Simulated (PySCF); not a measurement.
**Basis-set dependence of population analyses: `N[SiH2]C1CCC1`**

Compound: C4H11NSi.
Cartesian coordinates in Å at the PBE0-D3(BJ)/def2-SVP level; atoms count from 1:
```xyz
17
C4H11NSi angstrom
N      2.5036    0.8554    0.5011
Si     1.3771   -0.4632    0.5881
C      0.0246   -0.2248   -0.6955
C     -1.2302   -1.1012   -0.4402
C     -1.9176    0.1277    0.1862
C     -0.8555    1.0300   -0.4713
H      3.1066    1.0389    1.2954
H      3.0065    1.0226   -0.3639
H      0.8087   -0.4339    1.9734
H      1.9608   -1.8352    0.3790
H      0.4736   -0.3225   -1.6992
H     -1.1186   -1.9981    0.1920
H     -1.7115   -1.4120   -1.3806
H     -1.8321    0.1282    1.2835
H     -2.9711    0.3076   -0.0756
H     -0.4302    1.8482    0.1313
H     -1.2089    1.4562   -1.4235
```

PBE0 throughout (PySCF), one geometry, spherical d and f functions. Isolated species at its PBE0-D3(BJ)/def2-SVP geometry (one conformer only). Atoms taken as equivalent share a column and are averaged. The first 7 of 12 kinds of atom are listed.

Mulliken charges (e):

```json
{"basis": "pcSseg-0", "functions": "80", "N1": "-1.056", "Si2": "+1.073", "C3": "-0.903", "C4/C6": "-0.412", "C5": "-0.496", "H7/H8": "+0.318", "H9/H10": "-0.089"}
{"basis": "cc-pVDZ", "functions": "143", "N1": "-0.312", "Si2": "+0.380", "C3": "-0.245", "C4/C6": "-0.016", "C5": "-0.069", "H7/H8": "+0.106", "H9/H10": "-0.085"}
{"basis": "pcSseg-1", "functions": "164", "N1": "-0.646", "Si2": "+0.760", "C3": "-0.548", "C4/C6": "-0.185", "C5": "-0.236", "H7/H8": "+0.195", "H9/H10": "-0.115"}
{"basis": "aug-cc-pVDZ", "functions": "241", "N1": "-0.318", "Si2": "-0.215", "C3": "+0.198", "C4/C6": "+0.941", "C5": "+0.660", "H7/H8": "-0.053", "H9/H10": "+0.352"}
{"basis": "IGLO-III", "functions": "329", "N1": "-0.721", "Si2": "+0.911", "C3": "-0.248", "C4/C6": "-0.263", "C5": "-0.197", "H7/H8": "+0.201", "H9/H10": "-0.195"}
```

IAO charges (e):

| basis | functions | N1 | Si2 | C3 | C4/C6 | C5 | H7/H8 | H9/H10 |
| --- | --- | --- | --- | --- | --- | --- | --- | --- |
| pcSseg-0 | 80 | -0.785 | +0.763 | -0.405 | -0.266 | -0.276 | +0.250 | -0.120 |
| cc-pVDZ | 143 | -0.824 | +0.853 | -0.390 | -0.253 | -0.258 | +0.258 | -0.151 |
| pcSseg-1 | 164 | -0.835 | +0.878 | -0.400 | -0.252 | -0.257 | +0.259 | -0.155 |
| aug-cc-pVDZ | 241 | -0.858 | +0.858 | -0.394 | -0.260 | -0.265 | +0.269 | -0.149 |
| IGLO-III | 329 | -0.870 | +0.901 | -0.406 | -0.261 | -0.266 | +0.271 | -0.159 |

Hirshfeld charges (e):

```json
{"basis": "pcSseg-0", "functions": "80", "N1": "-0.321", "Si2": "+0.366", "C3": "-0.102", "C4/C6": "-0.060", "C5": "-0.061", "H7/H8": "+0.114", "H9/H10": "-0.095"}
{"basis": "cc-pVDZ", "functions": "143", "N1": "-0.307", "Si2": "+0.342", "C3": "-0.112", "C4/C6": "-0.063", "C5": "-0.065", "H7/H8": "+0.117", "H9/H10": "-0.097"}
{"basis": "pcSseg-1", "functions": "164", "N1": "-0.317", "Si2": "+0.356", "C3": "-0.117", "C4/C6": "-0.069", "C5": "-0.071", "H7/H8": "+0.116", "H9/H10": "-0.094"}
{"basis": "aug-cc-pVDZ", "functions": "241", "N1": "-0.322", "Si2": "+0.360", "C3": "-0.127", "C4/C6": "-0.078", "C5": "-0.079", "H7/H8": "+0.114", "H9/H10": "-0.090"}
{"basis": "IGLO-III", "functions": "329", "N1": "-0.318", "Si2": "+0.354", "C3": "-0.123", "C4/C6": "-0.078", "C5": "-0.079", "H7/H8": "+0.115", "H9/H10": "-0.088"}
```

ESP-fitted charges (e):

```
      basis  functions      N1     Si2      C3   C4/C6      C5   H7/H8  H9/H10
   pcSseg-0         80  -1.168  +0.870  -0.127  -0.350  +0.051  +0.418  -0.191
    cc-pVDZ        143  -0.906  +0.475  +0.119  -0.308  +0.111  +0.351  -0.125
   pcSseg-1        164  -1.031  +0.631  +0.065  -0.315  +0.129  +0.383  -0.153
aug-cc-pVDZ        241  -0.982  +0.537  +0.168  -0.359  +0.139  +0.364  -0.134
   IGLO-III        329  -0.987  +0.527  +0.166  -0.357  +0.134  +0.369  -0.132
```

Some averages cover members that differ in this geometry, most widely: C4/C6, ESP-fitted in IGLO-III -0.417 to -0.296; C4/C6, ESP-fitted in aug-cc-pVDZ -0.416 to -0.301; C4/C6, ESP-fitted in pcSseg-1 -0.371 to -0.259; C4/C6, ESP-fitted in pcSseg-0 -0.405 to -0.296 e.

Task: Which scheme is steadiest as the basis changes?

Result: Largest range over the bases for any column: Hirshfeld 0.02 e, IAO 0.14 e, ESP-fitted 0.40 e, Mulliken 1.35 e. Hirshfeld charges move least and Mulliken charges most, counted in e.

Task: How much do the charges still move between the two largest bases, aug-cc-pVDZ and IGLO-III?

Result: At most, over all atoms: Mulliken 1.222 e, IAO 0.043 e, Hirshfeld 0.006 e, ESP-fitted 0.010 e.

Task: What do the same runs give for the total energy, the frontier levels and the dipole moment?

Result: 
```csv
basis,energy (Eh),HOMO (eV),LUMO (eV),μ (D)
pcSseg-0,-502.0694,-6.81,1.36,1.10
cc-pVDZ,-502.9103,-6.94,1.27,1.12
pcSseg-1,-502.8688,-7.16,0.94,1.07
aug-cc-pVDZ,-502.9300,-7.18,-0.19,0.92
IGLO-III,-503.0052,-7.22,0.47,0.98
```

The dipole is fixed by the density alone, so its range of 0.20 D shows that the density itself changes with the basis, not only its division among atoms.

Wall-clock times with 17 atoms in the input: PBE0/pcSseg-0 NMR shielding, 6.8 s; PBE0/cc-pVDZ NMR shielding, 14 s; PBE0/pcSseg-1 NMR shielding, 20 s; PBE0/aug-cc-pVDZ NMR shielding, 31 s; PBE0/IGLO-III NMR shielding, 51 s. They ran on one thread (processor not recorded). The times give a sense of scale, and aren't a controlled comparison.
